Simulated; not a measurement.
Results of a calculation; reference values are marked as such.
Species: Pu4+. Configuration: [Rn] 5f4 (the NIST ground configuration).

Level of theory: Dirac Kohn-Sham, LDA (Slater exchange, Perdew-Wang correlation), spin-unpolarised, spherical densities, finite nucleus; open shells are shared between the two j in proportion to 2j + 1; Fermi nuclear charge, rms radius 5.8948 fm (a radial shooting solver on a logarithmic mesh with Libxc functionals).

Energy parts (hartree):
| part | energy |
|---|---|
| total | -29652.1924 |
| kinetic | 36672.6147 |
| electron-nucleus | -76736.2669 |
| Hartree | 10893.2575 |
| exchange-correlation | -481.7978 |

Orbitals (lengths in bohr, moments of r in powers of bohr; <r^-3> diverges for s and p1/2; r(max) is where P^2 peaks):
1s1/2: occ. 2; eigenvalue (hartree) -4476.954; r(max) 0.007824; <r> 0.01324
2s1/2: occ. 2; eigenvalue (hartree) -844.4000; r(max) 0.04703; <r> 0.05473
2p1/2: occ. 2; eigenvalue (hartree) -816.1162; r(max) 0.03332; <r> 0.04414
2p3/2: occ. 4; eigenvalue (hartree) -659.7007; r(max) 0.04252; <r> 0.05465; <r^-3> 38200
3s1/2: occ. 2; eigenvalue (hartree) -215.8095; r(max) 0.1329; <r> 0.1426
3p1/2: occ. 2; eigenvalue (hartree) -202.6690; r(max) 0.1227; <r> 0.1337
3p3/2: occ. 4; eigenvalue (hartree) -166.4321; r(max) 0.1409; <r> 0.1526; <r^-3> 9559
3d3/2: occ. 4; eigenvalue (hartree) -145.3109; r(max) 0.1081; <r> 0.1314; <r^-3> 1706
3d5/2: occ. 6; eigenvalue (hartree) -138.0390; r(max) 0.1129; <r> 0.1369; <r^-3> 1296
4s1/2: occ. 2; eigenvalue (hartree) -56.80367; r(max) 0.2953; <r> 0.3094
4p1/2: occ. 2; eigenvalue (hartree) -50.79825; r(max) 0.2907; <r> 0.3071
4p3/2: occ. 4; eigenvalue (hartree) -41.23687; r(max) 0.3260; <r> 0.3442; <r^-3> 2552
4d3/2: occ. 4; eigenvalue (hartree) -31.59279; r(max) 0.3133; <r> 0.3399; <r^-3> 429.6
4d5/2: occ. 6; eigenvalue (hartree) -29.84509; r(max) 0.3233; <r> 0.3509; <r^-3> 317.3
4f5/2: occ. 6; eigenvalue (hartree) -17.14518; r(max) 0.2732; <r> 0.3379; <r^-3> 79.44
4f7/2: occ. 8; eigenvalue (hartree) -16.68097; r(max) 0.2775; <r> 0.3433; <r^-3> 74.13
5s1/2: occ. 2; eigenvalue (hartree) -13.94750; r(max) 0.6093; <r> 0.6394
5p1/2: occ. 2; eigenvalue (hartree) -11.56091; r(max) 0.6250; <r> 0.6627
5p3/2: occ. 4; eigenvalue (hartree) -9.21582; r(max) 0.6974; <r> 0.7419; <r^-3> 623.7
5d3/2: occ. 4; eigenvalue (hartree) -5.69259; r(max) 0.7489; <r> 0.8235; <r^-3> 87.98
5d5/2: occ. 6; eigenvalue (hartree) -5.34113; r(max) 0.7724; <r> 0.8510; <r^-3> 64.03
6s1/2: occ. 2; eigenvalue (hartree) -3.28637; r(max) 1.279; <r> 1.381
6p1/2: occ. 2; eigenvalue (hartree) -2.56009; r(max) 1.383; <r> 1.518
6p3/2: occ. 4; eigenvalue (hartree) -2.13662; r(max) 1.566; <r> 1.720; <r^-3> 110.0
5f5/2: occ. 1.71429; eigenvalue (hartree) -1.60912; r(max) 0.9605; <r> 1.216; <r^-3> 8.217
5f7/2: occ. 2.28571; eigenvalue (hartree) -1.56337; r(max) 0.9780; <r> 1.242; <r^-3> 7.520
6d3/2: occ. 0; eigenvalue (hartree) -1.26463; r(max) 1.968; <r> 2.220; <r^-3> 10.82
6d5/2: occ. 0; eigenvalue (hartree) -1.22163; r(max) 2.035; <r> 2.290; <r^-3> 7.883
7s1/2: occ. 0; eigenvalue (hartree) -1.15639; r(max) 2.770; <r> 2.924

The highest occupied level is 5f7/2 at -42.541 eV. Summed over all electrons, <r^2> = 46.90 bohr^2, which gives a Langevin (diamagnetic) susceptibility term of -37.1 x 10^-6 cm^3/mol. The electron density at the nucleus is 7.213e+06 e/bohr^3. For comparison, the ionisation energy in NIST's Atomic Spectra Database is 49 eV (theoretical). In exact Kohn-Sham theory the highest level is minus the ionisation energy, but local and semilocal functionals leave it too shallow, through self-interaction and a potential that decays too fast; potentials with the right tail come closer.

Beside tabulated values, note that spin-unpolarised runs miss the spin-polarisation part of the exchange energy of open shells.

The run behind this took 0.21 s of wall time on one thread (processor not recorded).
